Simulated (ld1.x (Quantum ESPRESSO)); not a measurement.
## Bk (Z = 97) PAW: all-electron and pseudo phase curves

berkelium (Bk), PAW, made with ld1.x (Quantum ESPRESSO) 7.5 (PBE, fully relativistic). Core [Xe] 4f14 5d10, reference 5f8 6s2 6p6 6d1 7s2 7p0. Waves: 6s (bound): rcut 1.65, rcutus 1.75 bohr; 7s (bound): rcut 1.65, rcutus 1.75 bohr; 6p (bound): rcut 2.60, rcutus 3.15 bohr; 7p (bound, empty): rcut 2.60, rcutus 3.15 bohr; 6d (bound): rcut 1.75, rcutus 2.25 bohr; 6d channel at 0.3 Ry: rcut 1.75, rcutus 2.25 bohr; 5f (bound): rcut 1.65, rcutus 1.75 bohr; 5f channel at 3.05 Ry: rcut 1.65, rcutus 1.75 bohr. Local part: all-electron potential smoothed inside 2.95 bohr (lloc = -1). Core correction: Bessel-smoothed model core inside 1.75 bohr. Augmentation charge: PSQ, inside the norm-conserving radii.

Open shells are filled in proportion to 2j + 1 (rel_dist='average').

The phase is arctan(r·u′/u) with u = r·R(r), unwrapped; energies in Ry, scanned from -6 to 5 Ry. A pole is an energy at which the radial function vanishes at the test radius. The pseudo phase is shifted by a multiple of π to meet the all-electron one at the reference energy, and phase errors are pseudo minus all-electron; the curves can meet again beyond the range given. Levels narrower than the energy grid can be missing from the lists of poles.

```csv
channel,radius (bohr),reference energy (Ry),"poles, all-electron","poles, pseudo",unbroken range about the reference energy with phases within 0.05 rad,phase error 1 Ry above the reference energy (rad)
s,3.38,-0.34,"-4.23, 1.08","-4.23, 0.98, 3.87",below 1.6,-0.010
p1/2,3.38,-0.12,"-2.64, 1.95","-2.64, 1.04, 3.04",below 0.8,-0.073
p3/2,3.38,-0.07,"-1.65, 2.73","-4.07, -1.66, 0.88",-1.8 to 0.2,-0.704
d3/2,3.38,-0.17,"0.34, 4.59","0.34, 4.58",the whole range,-0.000
d5/2,3.38,-0.13,"0.46, 4.80","0.46, 4.78",the whole range,-0.000
f5/2,3.38,-0.61,"-0.58, 2.84","-0.58, 2.84",below 4.6,+0.005
f7/2,3.38,-0.49,"-0.47, 2.89","-0.47, 2.89",below 4.6,+0.006
```

The ghost test of this file was not conclusive.

Phases in the p1/2 channel:

| E (Ry) | all-electron | pseudo |
| --- | --- | --- |
| -6.00 | 1.444 | 1.446 |
| -5.74 | 1.441 | 1.443 |
| -5.48 | 1.437 | 1.440 |
| -5.22 | 1.433 | 1.436 |
| -4.96 | 1.429 | 1.432 |
| -4.70 | 1.425 | 1.427 |
| -4.44 | 1.419 | 1.422 |
| -4.18 | 1.414 | 1.416 |
| -3.92 | 1.407 | 1.410 |
| -3.66 | 1.399 | 1.402 |
| -3.40 | 1.388 | 1.392 |
| -3.14 | 1.373 | 1.377 |
| -2.88 | 1.336 | 1.340 |
| -2.62 | -1.630 | -1.629 |
| -2.36 | -1.750 | -1.748 |
| -2.10 | -1.778 | -1.775 |
| -1.84 | -1.801 | -1.797 |
| -1.58 | -1.826 | -1.823 |
| -1.32 | -1.857 | -1.855 |
| -1.06 | -1.900 | -1.897 |
| -0.80 | -1.961 | -1.959 |
| -0.54 | -2.060 | -2.059 |
| -0.28 | -2.245 | -2.245 |
| -0.02 | -2.660 | -2.660 |
| 0.24 | -3.484 | -3.485 |
| 0.50 | -4.113 | -4.128 |
| 0.76 | -4.385 | -4.429 |
| 1.02 | -4.519 | -4.677 |
| 1.28 | -4.598 | -7.333 |
| 1.54 | -4.652 | -7.651 |
| 1.80 | -4.693 | -7.728 |
| 2.06 | -4.726 | -7.771 |
| 2.32 | -4.756 | -7.800 |
| 2.58 | -4.784 | -7.823 |
| 2.84 | -4.813 | -7.842 |
| 3.10 | -4.846 | -7.857 |
| 3.36 | -4.886 | -7.871 |
| 3.62 | -4.939 | -7.883 |
| 3.88 | -5.018 | -7.894 |
| 4.14 | -5.156 | -7.905 |
| 4.40 | -5.458 | -7.915 |
| 4.66 | -6.219 | -7.925 |
| 4.92 | -7.062 | -7.935 |

Timing: the calculation behind this needed 5.7 s (wall time) on one thread (processor not recorded).
